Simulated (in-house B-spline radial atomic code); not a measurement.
# Ionising Np⁷⁰⁺ with different functionals

Computed with a radial B-spline atomic code at the basis-set limit: scalar-relativistic (spin-free X2C) Hamiltonian, Fermi nucleus of rms radius 5.74355 fm, spin-polarised at highest spin, spherical fractional occupations for the functionals. The ionisation energy is the difference of two self-consistent energies, [Ar] 3d5 → [Ar] 3d4, without Breit or QED terms; ε is the level of the shell that loses the electron (its least bound occupied spin orbital). There is no spin-orbit coupling in this Hamiltonian.

Hybrids are left out here: with spherical fractional occupations of an open shell their exact exchange keeps a self-interaction that integer-occupation calculations don't have.

```tsv
method	rung	ΔSCF (eV)	-ε(3d) (eV)
LDA VWN5	LDA	8601.1	8511.4
PBE	GGA	8602.5	8512.9
SCAN	meta-GGA	8610.6	8521.9
TPSS	meta-GGA	8602.0	8512.7
```

How do they compare with the NIST value?

NIST lists 8480 eV ± 60 (tabulated theory, ground level to ground level). Errors run from +121.1 to +130.6 eV. The correlated functionals all miss on the same side by more than they spread, so the cause is common to them (spin-orbit coupling, Breit-QED terms, multiplet and fine-structure energies, or a listed next ion that isn't the cheapest removal here) and closeness doesn't rank the functionals.

Time and hardware: 4 timed runs behind this took 0.22 to 0.41 s of wall time each, on one thread (processor not recorded).
